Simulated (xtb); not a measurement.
BiBr₂ (SMILES [Br][Bi][Br]), doublet, at a GFN2-xTB geometry (such geometries of metal compounds can be far from the true shape) (the spin is typed, not shown lowest), atoms displaced at random by about 0.06 Å a coordinate; xtb 6.7.1 with GFN2-xTB.

A correct input:

Here is a job for xtb.
```
$ xtb mol.xyz --gfn 2 --chrg 0 --uhf 1 --opt --json

# file mol.xyz
3

Bi     0.68234615     0.39064323     0.18646095
Br    -1.18292024     1.06690874    -1.55218462
Br    -0.47889822    -1.92643588     0.96334729
```

It converges to -10.61317 Eh.

Edit:
```diff
-$ xtb mol.xyz --gfn 2 --chrg 0 --uhf 1 --opt --json
+$ xtb mol.xyz --gfn 2 --chrg 0 --uhf 1 --opt --optimise --json
```

**Question.** What does the program do after this edit?

**Answer.** An option is misspelt. The program ignores the option; the run is otherwise unchanged.

Edit:
```diff
-$ xtb mol.xyz --gfn 2 --chrg 0 --uhf 1 --opt --json
+$ xtb mol.xyz --gfn 3 --chrg 0 --uhf 1 --opt --json
```

**Question.** What happens when this is run?

**Answer.** --gfn 3 names no method. The program accepts it and gives the same energy as the correct input, -10.61317 Eh, so here the slip does no harm.

Edit:
```diff
-$ xtb mol.xyz --gfn 2 --chrg 0 --uhf 1 --opt --json
+$ xtb mol.xyz --gfn 2 --chrg 0 --uhf 1 --opt --alpb hexnae --json
```

**Question.** What does the program do after this edit?

**Answer.** The solvent name is misspelt. The program stops before any SCF cycle: `-1- solv_model_loadInternalParam: solvent: 'hexnae' is not parametrized`.
